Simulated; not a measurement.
A set of 12 reactions (group exchange), with CCSD(T)/CBS values in kJ/mol:

| reaction | ΔE |
| --- | --- |
| `CC[CH](F)[AlH2]` + `CCOC` → `CCCCOC` + `F[CH2][AlH2]` | 9.0 |
| `[SnH3][CH2][SnH3]` + `C=C=C(N)F` → `C=C=[C](F)[SnH3]` + `N[CH2][SnH3]` | 54.9 |
| `OBN[SiH3]` + `CC` → `CCBN[SiH3]` + H₂O | 124.2 |
| `[Cl][SnH2][SeH]` + `O[SiH]1CN1` → `O[Si]1([SeH])CN1` + `[Cl][SnH3]` | 26.2 |
| `[F][GeH2][NH][GeH3]` + `OCCCF` → `FC[CH2][GeH2][F]` + `OC[NH][GeH3]` | 54.9 |
| `N[SiH2][SiH](F)[SiH3]` + `C=[N][GaH][CH3]` → `[CH3][GaH]/[N]=C\[SiH3]` + `N[SiH2][SiH2]F` | 7.4 |
| `BN([SiH3])[SiH3]` + `C[SiH2]BO` → `BC[SiH2]BO` + `[SiH3]N[SiH3]` | 104.2 |
| `C[N](C)[In]([OH])[Cl]` + CH₄ → `[CH3][In]([OH])[Cl]` + `CNC` | 25.0 |
| `N[Si@H](F)O[Si@@H](N)O` + `CF` → `N[SiH](F)CF` + `N[SiH](O)O` | 155.3 |
| `C=CS` + `C[SiH2]F` → `C=CC[SiH2]F` + H₂S | -5.5 |
| `[GeH3][CH]1O[SiH2]O1` + `OC(F)F` → `O[C](F)(F)[GeH3]` + `C1O[SiH2]O1` | 23.1 |
| `O[B](F)[AlH][F]` + `C=O` → `O=[CH][AlH][F]` + `OBF` | -14.6 |

Program: an electronic-structure code. Geometries: PBE0-D4/def2-TZVP. ΔE: electronic, gas phase. CBS: MP2 limit from def2 TZ/QZ plus the TZ coupled-cluster correction, frozen cores. This one scheme is used for every species. Functionals use def2-TZVPP. B3LYP here is the variant with VWN-RPA as its local correlation; programs differ in this. def2 core potentials past Kr. For Ga, Ge, In, Se, Sn outer-core shells are correlated without core-valence functions, which leaves a few kJ/mol of doubt a bond. Scalar relativity is left out up to krypton. One conformer a species, not always the lowest.

Give the mean, mean absolute and largest difference (level minus CCSD(T)/CBS, kJ/mol) for: r2SCAN-D4, PBE0-D4, ωB97X-V, ωB97M-V, PBE, r2SCAN, B3LYP, HF/def2-TZVPP, MP2/def2-TZVPP, SCS-MP2/def2-TZVPP, CCSD/def2-TZVPP, CCSD(T)/def2-TZVPP, HF/def2-QZVPP, MP2/def2-QZVPP. (An estimate is asked.)

Computed: 
```json
{"level": "r2SCAN-D4", "mean": "0.2", "mean absolute": "5.1", "largest": "9.5"}
{"level": "PBE0-D4", "mean": "-1.0", "mean absolute": "5.4", "largest": "10.4"}
{"level": "ωB97X-V", "mean": "-0.8", "mean absolute": "3.3", "largest": "-7.1"}
{"level": "ωB97M-V", "mean": "-1.9", "mean absolute": "3.4", "largest": "-8.3"}
{"level": "PBE", "mean": "-2.5", "mean absolute": "8.4", "largest": "-22.0"}
{"level": "r2SCAN", "mean": "0.2", "mean absolute": "5.6", "largest": "10.8"}
{"level": "B3LYP", "mean": "-0.5", "mean absolute": "4.9", "largest": "13.8"}
{"level": "HF/def2-TZVPP", "mean": "3.3", "mean absolute": "7.1", "largest": "22.1"}
{"level": "MP2/def2-TZVPP", "mean": "0.3", "mean absolute": "3.0", "largest": "-6.9"}
{"level": "SCS-MP2/def2-TZVPP", "mean": "0.5", "mean absolute": "3.2", "largest": "6.6"}
{"level": "CCSD/def2-TZVPP", "mean": "-0.2", "mean absolute": "2.6", "largest": "-7.6"}
{"level": "CCSD(T)/def2-TZVPP", "mean": "-0.3", "mean absolute": "1.9", "largest": "-8.6"}
{"level": "HF/def2-QZVPP", "mean": "3.5", "mean absolute": "7.6", "largest": "21.8"}
{"level": "MP2/def2-QZVPP", "mean": "0.6", "mean absolute": "2.4", "largest": "-5.1"}
```

The largest T1 diagnostic in the set is 0.015, for `[CH3][GaH]/[N]=C\[SiH3]` (customary mark 0.02).

CCSD(T)/CBS is a level of theory with its own doubt, and the functionals carry their triple-zeta basis error, so these figures describe this set and don't rank the functionals.

Wall-clock times of runs on species here (3 to 18 atoms): PBE0-D4/def2-TZVPP single point (48 runs), 0.2 to 9.5 s each on 2 to 4 threads, plus one NVIDIA H100 GPU for 4 of the runs; B97M-V/def2-TZVPP single point (33 runs), 0.55 to 17 s each on 2 to 4 threads, plus one NVIDIA H100 GPU for one of the runs; wB97M-V/def2-TZVPP single point (48 runs), 0.55 to 26 s each on 2 to 4 threads, plus one NVIDIA H100 GPU for 4 of the runs; CCSD(T)/def2-QZVPP single point (10 runs), 1.4 s to 5.6 min each on 2 to 4 threads, plus one NVIDIA H100 GPU for 2 of the runs; PBE0-D4/def2-TZVP relaxation (48 runs), 0.6 to 78 s each on 2 to 4 threads, plus one NVIDIA H100 GPU for 6 of the runs; PBE0-D4/def2-TZVP vibrational analysis (32 runs), 0.8 s to 6.9 min each on 2 to 4 threads, plus one NVIDIA H100 GPU for 2 of the runs. They ran on various AMD EPYC, Arm Neoverse and Intel Xeon processors (where recorded). Some hosts and some GPUs were shared, so the times are rough. The program was a development build.
